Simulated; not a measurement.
The niobium ion Nb+, 40 electrons, occupied as [Ar] 3d10 4s2 4p5.75 4d4 4f0.25 (fractional occupations, a model configuration).

All-electron calculation, scalar-relativistic Kohn-Sham, PBEsol, spin-polarised, spherical densities, finite nucleus; open shells are filled with parallel spins first (spin-orbit coupling, left out, can overturn this in heavy ions); Fermi nuclear charge, rms radius 4.324 fm. Program: a radial shooting solver on a logarithmic mesh with Libxc functionals.

Energy parts (eV):
| part | energy |
|---|---|
| total | -103864.305 |
| kinetic | 106930.953 |
| electron-nucleus | -249955.136 |
| Hartree | 42328.107 |
| exchange-correlation | -3168.229 |

Orbitals (lengths in bohr, moments of r in powers of bohr; <r^-3> diverges for s and p1/2; r(max) is where P^2 peaks):
orbital  occ.  eigenvalue (eV)   r(max)    <1/r>    <r^-3>
1s up       1        -18804.84  0.02350    42.38         -
1s down     1        -18804.82  0.02350    42.38         -
2s up       1        -2638.071   0.1333    9.521         -
2s down     1        -2637.690   0.1333    9.522         -
2p up       3        -2357.050   0.1065    9.269      2344
2p down     3        -2356.748   0.1065    9.270      2345
3s up       1        -447.1583   0.3958    3.250         -
3s down     1        -446.9072   0.3958    3.250         -
3p up       3        -355.3277   0.3894    3.090     383.9
3p down     3        -355.0477   0.3895    3.090     383.7
3d up       5        -205.0950   0.3343    2.854     50.50
3d down     5        -204.6953   0.3344    2.854     50.50
4s up       1         -67.8513    1.033    1.170         -
4s down     1         -65.4890    1.028    1.181         -
4p up       3         -44.0621    1.126    1.028     51.94
4p down  2.75         -41.4226    1.117    1.040     53.43
4d up       4         -12.1174    1.482   0.6826     3.244
4d down     0          -9.1838    1.463   0.6767     3.241
4f up    0.25          -1.7769    10.93  0.09784  0.001621

The highest occupied level is 4f up at -1.777 eV. The configuration is held as typed, so some empty levels lie below it. The spin density at the nucleus is -2.964 e/bohr^3 (1s -0.109, 2s -0.577, 3s 0.309, 4s -2.586). The electron density at the nucleus is 8.393e+04 e/bohr^3 (large components only). Summed over all electrons, <r^2> = 73.36 bohr^2, which gives a Langevin (diamagnetic) susceptibility term of -58.1 x 10^-6 cm^3/mol. The density falls to 0.001 e/bohr^3 at r = 3.92 bohr. Spin moment in Bohr magnetons: 4.5.

Run time: the run behind this took 0.23 s on one thread (processor not recorded).
